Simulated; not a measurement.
Results of a calculation; reference values are marked as such.
Neutral meitnerium, 109 electrons, occupied as [Rn] 5f14 6d6 7s2 6f1 (a chosen configuration; the ground configuration is not known). Level of theory: scalar-relativistic Kohn-Sham, MS2 meta-GGA, spin-unpolarised, spherical densities, finite nucleus; meta-GGA in the generalised Kohn-Sham scheme; Fermi nuclear charge, rms radius 6.02 fm (estimated from 0.836 A^(1/3) + 0.57 fm) (a radial shooting solver on a logarithmic mesh with Libxc functionals).

Normalised radial functions P(r) = r R(r), r in bohr:

```
   r/bohr * 7s, o 6d (the largest magnitude, 0.818, reaches the edge; | marks zero, & curves that meet)
0.0009719                             o *
 0.001404                             o *
 0.002029                             o *
 0.002955                             o *
  0.00427                             o *
 0.006169                             o *
 0.008985                             o*
  0.01298                            *o
  0.01876                           * |o
   0.0271                          *  | o
  0.03947                           * |   o
  0.05703                             | *   o
   0.0824                             |   * o
     0.12                             *o
   0.1734                      o*     |
   0.2505                      o    * |
   0.3649                             |     o *
   0.5272                             |*           o
   0.7617                 *          o|
    1.109        o                 *  |
    1.603  o                          |                *
    2.316          o                  |                       *
    3.373                    o        |              *
    4.873                           o |    *
    7.041                             o*
    10.26                             &
    14.82                             &
    21.41                             &
    31.18                             &
    45.05                             &
```

7s: eigenvalue -14.698 eV, 6 radial nodes at r = 0.0108, 0.0470, 0.122, 0.264, 0.540, 1.18 bohr, <r> = 2.52 bohr, 90 % of the charge inside 3.64 bohr. 6d: eigenvalue -13.595 eV, 3 radial nodes at r = 0.123, 0.315, 0.751 bohr, <r> = 1.87 bohr, 90 % of the charge inside 2.84 bohr.

Cost: the calculation behind this took 0.24 s (wall time) on one thread (processor not recorded).
